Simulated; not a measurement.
Values are calculated unless marked as measured or tabulated.
Species: the radium ion Ra17+. Configuration: [Xe] 4f14 5d3. Code: a radial shooting solver on a logarithmic mesh with Libxc functionals. Model: Dirac Kohn-Sham, exchange-only PBE, spin-unpolarised, spherical densities, finite nucleus; open shells fill j = l - 1/2 first; Fermi nuclear charge, rms radius 5.7211 fm.

Radial electron density D(r) = 4 pi r^2 rho(r):

```
   r/bohr * D(r) (the largest magnitude, 168, reaches the edge; | marks zero)
 0.002501 |                  *
 0.002865 |                     *
 0.003283 |                        *
 0.003761 |                           *
 0.004309 |                              *
 0.004936 |                                  *
 0.005656 |                                     *
 0.006428 |                                       *
 0.007364 |                                         *
 0.008437 |                                          *
 0.009666 |                                           *
  0.01107 |                                          *
  0.01269 |                                         *
  0.01454 |                                        *
  0.01652 |                                      *
  0.01893 |                                      *
  0.02169 |                                      *
  0.02484 |                                        *
  0.02846 |                                            *
  0.03261 |                                                *
  0.03736 |                                                    *
  0.04246 |                                                      *
  0.04865 |                                                      *
  0.05574 |                                                   *
  0.06386 |                                               *
  0.07316 |                                            *
  0.08382 |                                           *
  0.09603 |                                              *
   0.1091 |                                                  *
    0.125 |                                                    *
   0.1433 |                                                 *
   0.1641 |                                           *
    0.188 |                                   *
   0.2154 |                               *
   0.2468 |                                *
   0.2805 |                                  *
   0.3214 |                                    *
   0.3682 |                                *
   0.4218 |                         *
   0.4833 |                  *
   0.5537 |             *
   0.6344 |          *
    0.721 |        *
    0.826 |      *
   0.9464 |    *
    1.084 |  *
    1.242 |*
    1.423 *
     1.63 *
    1.853 *
    2.123 *
    2.432 *
```

D(r) has 4 maxima, at r = 0.00959, 0.0449, 0.125, 0.314 bohr, and minima at 0.0192, 0.0793, 0.224 bohr, inside which lie 2.05, 10.92, 30.14 electrons.

The run behind this took 0.13 s on one thread (processor not recorded).
